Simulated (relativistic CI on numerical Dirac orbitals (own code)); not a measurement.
## Electric-dipole lines of Db XLV

Method of calculation: Dirac-Coulomb-Breit CI, orbitals from a KLI potential per configuration, model QED (radiative potential, 1s self-energy scaled to tabulated hydrogen-like ionisation energies), unscaled Slater integrals (own radial code, finite nucleus).

Configurations in the expansion (outside the closed core [Kr]): 4d¹⁰4f¹⁴5s, 4d¹⁰4f¹⁴5p, 4d¹⁰4f¹⁴5d, 4d¹⁰4f¹³5s², 4d¹⁰4f¹⁴5f, 4d¹⁰4f¹⁴5g, 4d¹⁰4f¹³5s5p, 4d¹⁰4f¹⁴6s, 4d¹⁰4f¹³5s5d, 4d⁹4f¹⁴5s², 4d¹⁰4f¹⁴6p, 4d¹⁰4f¹³5s5f, 4d¹⁰4f¹⁴6d, 4d⁹4f¹⁴5s5p, 4d¹⁰4f¹³5s6s, 4d¹⁰4f¹⁴6f, 4d¹⁰4f¹³5s5g. Double excitations out of closed p, d and f shells are left out; levels of such configurations are missing from the list, as are those of other unlisted configurations, and high levels can miss mixing partners.

| λ vac (Å) | Lower | Upper | A (s⁻¹) | log gf | S velocity/length |
| --- | --- | --- | --- | --- | --- |
| 10.446 | 4d¹⁰4f¹⁴5s ²S1/2 [1] | 4d¹⁰4f¹³5s5g ²P°3/2 [219] | 2.25e+14 | 1.17 | 0.90 |
| 10.450 | 4d¹⁰4f¹⁴5s ²S1/2 [1] | 4d¹⁰4f¹³5s5g ²P°1/2 [218] | 2.26e+14 | 0.87 | 0.90 |
| 26.433 | 4d¹⁰4f¹³5s² ²F°7/2 [4] | 4d⁹4f¹⁴5s² ²D5/2 [63] | 4.96e+12 | 0.49 | 0.91 |
| 26.497 | 4d¹⁰4f¹³5s5p ⁴D7/2 [6] | 4d⁹4f¹⁴5s5p ⁴D°5/2 [78] | 4.88e+12 | 0.49 | 0.87 |
| 26.515 | 4d¹⁰4f¹³5s5p ²G9/2 [7] | 4d⁹4f¹⁴5s5p ²F°7/2 [80] | 4.31e+12 | 0.56 | 0.87 |
| 36.710 | 4d¹⁰4f¹³5s5p ⁴D7/2 [6] | 4d¹⁰4f¹³5s5d ⁴F°7/2 [37] | 2.01e+12 | 0.51 | 0.99 |
| 36.845 | 4d¹⁰4f¹³5s5p ⁴D7/2 [6] | 4d¹⁰4f¹³5s5d ²H°9/2 [35] | 1.74e+12 | 0.55 | 0.98 |
| 37.390 | 4d¹⁰4f¹³5s5p ²G7/2 [12] | 4d¹⁰4f¹³5s5d ²H°9/2 [48] | 2.92e+12 | 0.79 | 1.01 |
| 37.422 | 4d¹⁰4f¹³5s5p ²G9/2 [7] | 4d¹⁰4f¹³5s5d ²H°11/2 [38] | 2.95e+12 | 0.87 | 1.01 |
| 37.764 | 4d¹⁰4f¹⁴5p ²P°1/2 [2] | 4d¹⁰4f¹⁴5d ²D3/2 [10] | 2.92e+12 | 0.40 | 0.99 |
| 43.426 | 4d¹⁰4f¹³5s² ²F°7/2 [4] | 4d¹⁰4f¹³5s5p ²F7/2 [23] | 2.66e+12 | 0.78 | 0.91 |
| 43.450 | 4d¹⁰4f¹³5s² ²F°5/2 [5] | 4d¹⁰4f¹³5s5p ²F5/2 [31] | 2.66e+12 | 0.66 | 0.90 |
| 43.793 | 4d¹⁰4f¹³5s² ²F°5/2 [5] | 4d¹⁰4f¹³5s5p ²G7/2 [30] | 2.54e+12 | 0.77 | 0.95 |
| 43.849 | 4d¹⁰4f¹³5s² ²F°7/2 [4] | 4d¹⁰4f¹³5s5p ²G9/2 [22] | 2.54e+12 | 0.86 | 0.95 |
| 43.984 | 4d¹⁰4f¹³5s² ²F°7/2 [4] | 4d¹⁰4f¹³5s5p ²D5/2 [21] | 2.33e+12 | 0.61 | 0.86 |
| 44.053 | 4d¹⁰4f¹³5s² ²F°5/2 [5] | 4d¹⁰4f¹³5s5p ²D3/2 [29] | 2.37e+12 | 0.44 | 0.86 |
| 44.703 | 4d¹⁰4f¹⁴5s ²S1/2 [1] | 4d¹⁰4f¹⁴5p ²P°3/2 [3] | 1.64e+12 | 0.29 | 0.83 |
| 65.648 | 4d¹⁰4f¹⁴5d ²D5/2 [15] | 4d¹⁰4f¹⁴5f ²F°7/2 [33] | 9.25e+11 | 0.68 | 1.00 |
| 66.793 | 4d¹⁰4f¹³5s5p ⁴G11/2 [16] | 4d¹⁰4f¹³5s5d ⁴H°13/2 [50] | 7.78e+11 | 0.86 | 0.95 |
| 68.682 | 4d¹⁰4f¹⁴5p ²P°3/2 [3] | 4d¹⁰4f¹⁴5d ²D5/2 [15] | 7.23e+11 | 0.49 | 0.99 |

Terms are leading LS components. Brackets give the number of a level in order of energy, since labels repeat. The list gives strong lines, with weight on those to low levels. Levels whose partners in the same complex of configurations lie outside the list can be far off, and so can their lines. Rates are taken at the computed energies, electric ones in the length gauge. A velocity-to-length ratio far from 1 marks an uncertain rate.

At this charge energies of transitions that change n are usually good to better than 1 %, and those within a shell (Δn = 0) to a few per cent.

LS names give the leading component of a level, which can be under half, so a name can repeat, a term be missing and a line seem to break the LS rules.

Time and hardware: the run behind this needed 1.3 s of wall time on one thread of AMD EPYC 7R43 (Zen 3). The host was shared with other jobs, which can slow a run.
